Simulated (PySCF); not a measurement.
Isomers of C6H13OP.

All values: PBE0/pcSseg-1 (PySCF) at GFN2-xTB geometries, gas phase, one conformer each.

Problem. Rank by the highest IAO charge on any atom, highest value first.
A. `CC(C)(C)[C@@H]1C[P@@H]1=O`
B. `[CH3:1][C:2](=[O:3])[PH:4][CH2:5][CH:6]([CH3:7])[CH3:8]` with C1–C2–P4–C5 151°, C2–P4–C5–C6 175°, P4–C5–C6–C7 63°
C. `[O:1]=[PH:2]1[CH2:3][CH2:4][CH2:5][CH2:6][CH2:7][CH2:8]1` with O1–P2–C3–C4 -176°, P2–C3–C4–C5 -52°, C3–C4–C5–C6 75°, C4–C5–C6–C7 -105°
D. `[CH3:1][O:2][CH2:3][P:4]([CH3:5])[CH:6]1[CH2:7][CH2:8]1` with C1–O2–C3–P4 -179°, O2–C3–P4–C5 48°, C3–P4–C6–C7 -166°
E. `[CH2:1]=[CH:2][P@@:3]([CH3:4])(=[O:5])[CH:6]([CH3:7])[CH3:8]` with C1–C2–P3–C4 -122°, C2–P3–C6–C7 -66°
F. `[CH3:1][CH2:2][CH2:3][P@@:4]1(=[O:5])[CH2:6][C@H:7]1[CH3:8]` with C1–C2–C3–P4 62°, C2–C3–P4–O5 50°

Solution. E (+1.516 e), F (+1.442 e), C (+1.414 e), A (+1.327 e), D (+0.491 e), B (+0.286 e).

Problem. Rank by dipole moment, lowest first.
A. `[CH2:1]=[CH:2][CH2:3][P@@:4]([CH3:5])(=[O:6])[CH2:7][CH3:8]` with C1–C2–C3–P4 114°, C2–C3–P4–C5 -65°, C3–P4–C7–C8 -72°
B. `[CH3:1][C:2](=[O:3])[PH:4][CH2:5][CH:6]([CH3:7])[CH3:8]` with C1–C2–P4–C5 151°, C2–P4–C5–C6 175°, P4–C5–C6–C7 63°
C. `[O:1]=[PH:2]1[CH2:3][CH2:4][CH2:5][CH2:6][CH2:7][CH2:8]1` with O1–P2–C3–C4 -176°, P2–C3–C4–C5 -52°, C3–C4–C5–C6 75°, C4–C5–C6–C7 -105°
D. `[CH2:1]=[CH:2][P:3](=[O:4])([CH2:5][CH3:6])[CH2:7][CH3:8]` with C1–C2–P3–O4 -1°, C2–P3–C5–C6 -177°, C2–P3–C7–C8 69°
E. `[CH3:1][CH:2]([CH3:3])[P@@:4]1(=[O:5])[CH2:6][C@H:7]1[CH3:8]` with C1–C2–P4–O5 59°
F. `[CH3:1][CH2:2][CH2:3][PH:4][CH2:5][C:6]([CH3:7])=[O:8]` with C1–C2–C3–P4 178°, C2–C3–P4–C5 174°, C3–P4–C5–C6 -53°, P4–C5–C6–C7 120°

Solution. B (2.12 D), F (2.67 D), D (3.57 D), A (3.79 D), E (4.01 D), C (4.62 D).

Problem. Rank by the highest Hirshfeld charge on any atom, lowest value first.
A. `[CH3:1][C:2](=[O:3])[PH:4][CH2:5][CH:6]([CH3:7])[CH3:8]` with C1–C2–P4–C5 151°, C2–P4–C5–C6 175°, P4–C5–C6–C7 63°
B. `[CH3:1][O:2][CH2:3][P:4]([CH3:5])[CH:6]1[CH2:7][CH2:8]1` with C1–O2–C3–P4 -179°, O2–C3–P4–C5 48°, C3–P4–C6–C7 -166°
C. `[CH3:1][CH2:2][CH2:3][PH:4][CH2:5][C:6]([CH3:7])=[O:8]` with C1–C2–C3–P4 178°, C2–C3–P4–C5 174°, C3–P4–C5–C6 -53°, P4–C5–C6–C7 120°
D. `[O:1]=[PH:2]1[CH2:3][CH2:4][CH2:5][CH2:6][CH2:7][CH2:8]1` with O1–P2–C3–C4 -176°, P2–C3–C4–C5 -52°, C3–C4–C5–C6 75°, C4–C5–C6–C7 -105°
E. `CC(C)(C)[C@H]1[P@H](C1)=O`
F. `[CH2:1]=[CH:2][P:3](=[O:4])([CH2:5][CH3:6])[CH2:7][CH3:8]` with C1–C2–P3–O4 -1°, C2–P3–C5–C6 -177°, C2–P3–C7–C8 69°

Solution. A (+0.121 e), B (+0.147 e), C (+0.169 e), E (+0.394 e), D (+0.407 e), F (+0.435 e).

All values together:

```tsv
SMILES	μ (D)	HOMO (eV)	LUMO (eV)	lowest IAO charge (e)	highest IAO charge (e)	lowest Hirshfeld charge (e)	highest Hirshfeld charge (e)
C=CC[P@@](C)(=O)CC	3.79	-7.20	0.07	-0.936 (O)	+1.524 (P)	-0.406 (O)	+0.441 (P)
C=C[P@@](C)(=O)C(C)C	3.63	-7.46	-0.49	-0.933 (O)	+1.516 (P)	-0.394 (O)	+0.435 (P)
CC(=O)PCC(C)C	2.12	-6.80	-0.72	-0.478 (C)	+0.286 (P)	-0.224 (O)	+0.121 (C)
C[C@@H]1C[P@](C)(=O)[C@@H]1C	4.06	-7.37	0.82	-0.904 (O)	+1.495 (P)	-0.402 (O)	+0.432 (P)
CC(C)(C)[C@@H]1C[P@@H]1=O	3.67	-7.06	0.73	-0.882 (O)	+1.327 (P)	-0.376 (O)	+0.394 (P)
O=[PH]1CCCCCC1	4.62	-7.31	0.92	-0.943 (O)	+1.414 (P)	-0.421 (O)	+0.407 (P)
CC[P@@]1(=O)CC[C@@H]1C	3.78	-7.35	0.82	-0.907 (O)	+1.482 (P)	-0.393 (O)	+0.437 (P)
COCP(C)C1CC1	1.60	-6.63	1.30	-0.611 (C)	+0.491 (P)	-0.172 (C)	+0.147 (P)
CCCPCC(C)=O	2.67	-6.87	-0.60	-0.496 (C)	+0.392 (C)	-0.237 (O)	+0.169 (C)
CCC[P@@]1(=O)C[C@H]1C	4.00	-6.81	0.90	-0.898 (O)	+1.442 (P)	-0.393 (O)	+0.408 (P)
C=CP(=O)(CC)CC	3.57	-7.46	-0.50	-0.933 (O)	+1.513 (P)	-0.392 (O)	+0.435 (P)
CC(C)[P@@]1(=O)C[C@H]1C	4.01	-6.81	0.91	-0.896 (O)	+1.435 (P)	-0.392 (O)	+0.407 (P)
```

Conformers: `[CH2:1]=[CH:2][CH2:3][P@@:4]([CH3:5])(=[O:6])[CH2:7][CH3:8]` with C1–C2–C3–P4 114°, C2–C3–P4–C5 -65°, C3–P4–C7–C8 -72°; `[CH2:1]=[CH:2][P@@:3]([CH3:4])(=[O:5])[CH:6]([CH3:7])[CH3:8]` with C1–C2–P3–C4 -122°, C2–P3–C6–C7 -66°; `[CH3:1][C:2](=[O:3])[PH:4][CH2:5][CH:6]([CH3:7])[CH3:8]` with C1–C2–P4–C5 151°, C2–P4–C5–C6 175°, P4–C5–C6–C7 63°; `[CH3:1][C@@H:2]1[CH2:3][P@:4]([CH3:5])(=[O:6])[C@@H:7]1[CH3:8]` with C1–C2–C3–P4 -143°, C2–C3–P4–C5 -91°, C3–P4–C7–C8 102°, C1–C2–C7–P4 141°; `[O:1]=[PH:2]1[CH2:3][CH2:4][CH2:5][CH2:6][CH2:7][CH2:8]1` with O1–P2–C3–C4 -176°, P2–C3–C4–C5 -52°, C3–C4–C5–C6 75°, C4–C5–C6–C7 -105°; `[CH3:1][CH2:2][P@@:3]1(=[O:4])[CH2:5][CH2:6][C@@H:7]1[CH3:8]` with C1–C2–P3–O4 56°, C2–P3–C5–C6 125°, P3–C5–C6–C7 -19°, C5–C6–C7–C8 137°, C2–P3–C7–C6 -125°; `[CH3:1][O:2][CH2:3][P:4]([CH3:5])[CH:6]1[CH2:7][CH2:8]1` with C1–O2–C3–P4 -179°, O2–C3–P4–C5 48°, C3–P4–C6–C7 -166°; `[CH3:1][CH2:2][CH2:3][PH:4][CH2:5][C:6]([CH3:7])=[O:8]` with C1–C2–C3–P4 178°, C2–C3–P4–C5 174°, C3–P4–C5–C6 -53°, P4–C5–C6–C7 120°; `[CH3:1][CH2:2][CH2:3][P@@:4]1(=[O:5])[CH2:6][C@H:7]1[CH3:8]` with C1–C2–C3–P4 62°, C2–C3–P4–O5 50°; `[CH2:1]=[CH:2][P:3](=[O:4])([CH2:5][CH3:6])[CH2:7][CH3:8]` with C1–C2–P3–O4 -1°, C2–P3–C5–C6 -177°, C2–P3–C7–C8 69°; `[CH3:1][CH:2]([CH3:3])[P@@:4]1(=[O:5])[CH2:6][C@H:7]1[CH3:8]` with C1–C2–P4–O5 59°.

Cost: 12 timed runs behind this (PBE0/pcSseg-1 NMR shielding; inputs of 21 atoms) needed 28 s to 2.4 min of wall time each (median 54 s), on one thread of various AMD EPYC, Arm Neoverse and Intel Xeon processors (where recorded). Some hosts were shared with other jobs.
